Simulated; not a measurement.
Born–Oppenheimer molecular dynamics of CH4BOSi (8 atoms, charge -1, multiplicity 1). It starts at the highest image of a converged band. Of that band: A structure lower than the last end lies on the path between it and the top, so the climb from that side starts below the end, which may itself be a saddle point or a shallow side well. Neighbouring images differ by up to 1.7 eV, so the band resolves the path poorly. A vibrational analysis at the climbing image gives one clearly imaginary mode, 1539i cm⁻¹: a first-order saddle point.

Level of theory: UKS B3LYP-D4/def2-SVP.

| Item | Value |
| --- | --- |
| ensemble | NVE (velocity Verlet) |
| time step | 0.5 fs |
| steps asked | 200 |
| starting velocities drawn for | 300 K |
| seed | 4332 |

First frame:

```xyz
8
Properties=species:S:1:pos:R:3
B -0.434 1.292 -0.227
C -0.176 -0.050 0.445
O 0.057 -0.266 1.710
Si 0.801 -1.281 -0.512
H -1.061 1.341 -1.273
H -0.047 2.345 0.257
H 0.019 -1.919 -1.678
H 0.841 -1.461 1.278
```

(1) How far do the bonds stretch over the last three quarters of this one trajectory? (Pairs bonded in most of those frames.)

Results:

(1) 
```json
{"bond": "B1–C2", "mean (Å)": "1.510", "spread (Å)": "0.040", "shortest": "1.45", "longest": "1.57"}
{"bond": "B1–H5", "mean (Å)": "1.223", "spread (Å)": "0.022", "shortest": "1.19", "longest": "1.26"}
{"bond": "B1–H6", "mean (Å)": "1.241", "spread (Å)": "0.052", "shortest": "1.15", "longest": "1.33"}
{"bond": "C2–O3", "mean (Å)": "1.417", "spread (Å)": "0.064", "shortest": "1.31", "longest": "1.53"}
{"bond": "C2–Si4", "mean (Å)": "1.849", "spread (Å)": "0.089", "shortest": "1.68", "longest": "2.00"}
{"bond": "O3–H8", "mean (Å)": "1.051", "spread (Å)": "0.137", "shortest": "0.82", "longest": "1.23"}
{"bond": "Si4–H7", "mean (Å)": "1.545", "spread (Å)": "0.019", "shortest": "1.52", "longest": "1.61"}
```

Mean temperature of the second half: 1237 K. The conserved energy stayed within 2.7 meV per atom of its start (net change 0.25 meV per atom), so there is no drift, though single steps change it by up to 24 meV in the whole system, a sign of fast motions only just resolved. The system heated up, since it started high on the potential surface and ran downhill. A run of 0.1 ps of so small a system gives no equilibrium averages. The orbitals stay closed-shell, which can raise the energy where a bond breaks towards radicals; this wasn't checked here. Limits of this set-up: an anion without diffuse functions, the dipole of an ion depends on the origin.

Run time: 2.9 min on 2 threads of AMD EPYC 9B45 (Zen 5), on a shared host, peak memory 0.22 GiB.
